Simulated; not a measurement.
Geometry (Å), basis def2-QZVPPD:
```xyz
2

Cd     0.00000     0.00000    -0.56714
S      0.00000     0.00000     1.70143
```

Output of a run of the program:

```
WARN dft: RAYON_NUM_THREADS=1 ignored (pool sized by the plan → 1); use --threads N
Functional definition: HF
integrals: 0.79 GiB planned
1079 factors; integrals over basis functions are off by at most 1.3e-3 eV
mean field: 0.58 GiB planned
mean field evaluation 1: about -15357.4138 eV, gradient 8.9e0 eV
mean field evaluation 2: about -15357.4180 eV, gradient 8.9e0 eV
mean field evaluation 4: about -15358.2591 eV, gradient 2.1e0 eV
mean field evaluation 8: about -15358.3788 eV, gradient 2.6e-1 eV
mean field evaluation 16: about -15358.0883 eV, gradient 4.7e0 eV
mean field evaluation 32: about -15357.3557 eV, gradient 6.1e0 eV
mean field evaluation 64: about -15358.3816 eV, gradient 1.2e-3 eV
mean field evaluation 96: about -15355.6877 eV, gradient 8.5e-4 eV
mean field evaluation 128: about -15354.8897 eV, gradient 1.9e-2 eV
mean field evaluation 160: about -15358.3815 eV, gradient 4.4e-2 eV
mean field evaluation 192: about -15355.6877 eV, gradient 6.3e-3 eV
mean field evaluation 224: about -15355.0756 eV, gradient 8.5e-2 eV
mean field evaluation 256: about -15354.8760 eV, gradient 3.4e-1 eV
mean field evaluation 288: about -15355.6624 eV, gradient 8.1e-1 eV
mean field evaluation 320: about -15353.5756 eV, gradient 3.0e0 eV
mean field -15358.38157222 eV, -564.4101124940 hartree, gradient 5.9e-6 eV, S^2 2.020542; 9 other end points of the search recorded, 0 dependent functions left out
determinant -15358.38157222 eV, -564.4101124940 hartree, with singles and doubles -15374.98546108 eV, -565.0202941551 hartree
determinant -15356.82406309 eV, -564.3528750895 hartree, with singles and doubles -15373.26251689 eV, -564.9569771241 hartree
determinant -15355.68773629 eV, -564.3111158496 hartree, with singles and doubles -15372.45838798 eV, -564.9274259317 hartree
determinant -15355.07612528 eV, -564.2886395597 hartree, with singles and doubles -15371.49792307 eV, -564.8921294973 hartree
determinant -15354.88974673 eV, -564.2817902741 hartree, with singles and doubles -15371.32541373 eV, -564.8857898959 hartree
9 core orbitals not correlated
reference -15358.38157222 eV, -564.4101124940 hartree; 10, 8 occupied and 148, 150 virtual orbitals, 1079 factors
second order -16.94918788 eV of doubles, -0.00000000 eV of singles
coupled cluster: 1.85 GiB planned
cycle   1  -16.41928737 eV  change   -9.3e-1 eV  update   2.6e-2
cycle   2  -16.45735028 eV  change   -3.8e-2 eV  update   7.2e-3
cycle   3  -16.45734208 eV  change    8.2e-6 eV  update   3.5e-3
cycle   4  -16.45842054 eV  change   -1.1e-3 eV  update   1.4e-3
cycle   5  -16.45972700 eV  change   -1.3e-3 eV  update   7.0e-4
cycle   6  -16.45999280 eV  change   -2.7e-4 eV  update   3.3e-4
cycle   7  -16.46006676 eV  change   -7.4e-5 eV  update   1.2e-4
cycle   8  -16.46013035 eV  change   -6.4e-5 eV  update   4.5e-5
cycle   9  -16.46011258 eV  change    1.8e-5 eV  update   1.6e-5
perturbative correction -0.72588997 eV, -0.0266759645 hartree
Total energy: -15375.56757477 eV, -565.0416864387 hartree
```

Problem. Write an input that produces this run.

Solution. One answer among several that fit: 
```yaml
crystal:
  periodic: [false, false, false]
  atoms:
    - {symbol: Cd, position_ang: [-0.00000000, -0.00000000, -0.56714241]}
    - {symbol: S, position_ang: [0.00000000, 0.00000000, 1.70142723]}
basis:
  gaussian:
    orbitals: def2-QZVPPD.json
magnetization: {spin_polarized: true, initial_magnetization: 2}
correlation: {method: ccsd_t, electrons: outside_noble_gas}
``` A basis named .json is the Basis Set Exchange file of that set.

Keys are those of the program.
